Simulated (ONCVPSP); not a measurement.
# PBE ONCV dataset for lutetium, fully relativistic all-electron reference.

Lu, optimised norm-conserving Vanderbilt (ONCV), made with ONCVPSP 4.0.1 (PBE, fully relativistic). Core [Kr], reference 4d10 4f14 5s2 5p6 5d2 6s1. Waves: 5s+6s: rc 1.50 bohr, ncon 4, nbas 8, qcut 10.3 1/bohr, 2 projectors; 5p: rc 1.90 bohr, ncon 3, nbas 7, qcut 8.2 1/bohr, 2 projectors, debl 3.9 Ha; 4d+5d: rc 0.85 bohr, ncon 4, nbas 9, qcut 20.8 1/bohr, 2 projectors; 4f: rc 0.70 bohr, ncon 3, nbas 8, qcut 22.9 1/bohr, 2 projectors, debl 1.5 Ha. Local part: polynomial inside 0.55 bohr (lpopt 5, dvloc0 1 Ha). Core correction: polynomial model core, fcfact 0.55.

Open shells are filled in proportion to 2j + 1.

All-electron outer shells of the reference configuration (PBE, scalar-relativistic, ld1.x):

| shell | level (eV) | outermost node (bohr) | outermost maximum (bohr) |
| --- | --- | --- | --- |
| 4p | -357.26 | 0.25 | 0.47 |
| 4d | -190.99 | 0.23 | 0.48 |
| 5s | -60.07 | 0.57 | 1.04 |
| 5p | -30.76 | 0.61 | 1.19 |
| 4f | -8.68 | – | 0.47 |
| 6s | -4.43 | 1.42 | 3.12 |
| 5d | -1.35 | 0.68 | 1.89 |

Q: Does the generator finish with these settings?

A: No. ONCVPSP 4.0.1 stopped with "ERROR pspot: first pseudo wave function has node, program will stop": the optimised pseudo-wave of the first projector has a node, so the radial equation cannot be inverted for a potential. It happened in the s channel.

The ONCVPSP run behind this lasted 0.34 s of wall time on one thread (processor not recorded).
